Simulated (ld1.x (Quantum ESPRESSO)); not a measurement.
Building the PAW potential for tellurium (BP86, scalar-relativistic).

ld1.x (Quantum ESPRESSO) 7.5 was run on this input:

```
&input
   title='Te', zed=52., rel=1, dft='BP', iswitch=3,
   config='[Kr] 4d10 5s1.5 5p4.5 5d-2',
   nld=3, rlderiv=2.05, eminld=-3.0, emaxld=5.0, deld=0.02
 /
 &inputp
   pseudotype=3, lpaw=.true., tm=.true., lloc=-2, rcloc=1.35,
   nlcc=.true., new_core_ps=.true., rcore=1.45,
   which_augfun='PSQ', rmatch_augfun_nc=.true.,
   file_pseudopw='Te.UPF', file_wfcaegen='ae.wfc', file_wfcncgen='nc.wfc', file_beta='beta', file_chi='chi', file_wfcusgen='us.wfc'
 /
6
5S  1  0   1.50   0.00  1.70  1.85  0.0
5S  1  0   0.00   1.50  1.70  1.85  0.0
5P  2  1   4.50   0.00  1.25  1.70  0.0
5P  2  1   0.00  -0.05  1.25  1.70  0.0
5D  3  2  -2.00   0.15  1.50  1.90  0.0
5D  3  2  -2.00   2.75  1.50  1.90  0.0
 &test
   configts(1)='5s1.5 5p4.5'
 /
```

Command:

```bash
ld1.x < Te.in > Te.out
```

The program printed (shortened: banner, matrices, multipoles, cross overlaps and the repeated all-electron block are left out):

```
[... start of the log left out ...]
     s(5S/5S) =  1.000000  <r> =   2.0732  <r2> =    4.8823  r(max) =   1.7749
     s(5P/5P) =  1.000000  <r> =   2.6389  <r2> =    8.0601  r(max) =   2.1410

     ------------------------ End of All-electron run ------------------------

     --------------------- Generating PAW atomic setup --------------------

      Generating local potential from pseudized AE potential:
      Matching radius rcloc =   1.3500
      Enforcing V''(0)=0 (lloc=-2)

      Local pseudo, rcloc= 1.348 Estimated cut-off energy=    17.58 Ry

      Computing core charge for nlcc:

       r > 1.45 : true rho core
      Core charge pseudized with two Bessel functions
      Integrated core pseudo-charge :  17.20
      Wfc-us  5S rcutus= 1.866  Estimated cut-off energy=    13.01 Ry
      Wfc-us  5S rcutus= 1.866  Estimated cut-off energy=    17.87 Ry
      Wfc-us  5P rcutus= 1.688  Estimated cut-off energy=    24.55 Ry
      Wfc-us  5P rcutus= 1.688  Estimated cut-off energy=    24.98 Ry
      Wfc-us  5D rcutus= 1.913  Estimated cut-off energy=    27.30 Ry
      Wfc-us  5D rcutus= 1.913  Estimated cut-off energy=    30.31 Ry

     Required augmentation: PSQ   radius:    1.900000

     Q pseudized with Bessel functions
     Expected ecutrho=     195.8256 due to l1=  1   l2=  2

 %%%%%%%%%%%%%%%%%%%%%%%%%%%%%%%%%%%%%%%%%%%%%%%%%%%%%%%%%%%%%%%%%%%%%%%%%%%%%%
     Error in routine new_paw_hamiltonian (1):
     negative rho
 %%%%%%%%%%%%%%%%%%%%%%%%%%%%%%%%%%%%%%%%%%%%%%%%%%%%%%%%%%%%%%%%%%%%%%%%%%%%%%

     stopping ...
```

The run stopped because the spherical valence density built from the smooth waves and the augmentation charge turned negative at some radius.

The run took about 0.18 s on one core of a shared server CPU.
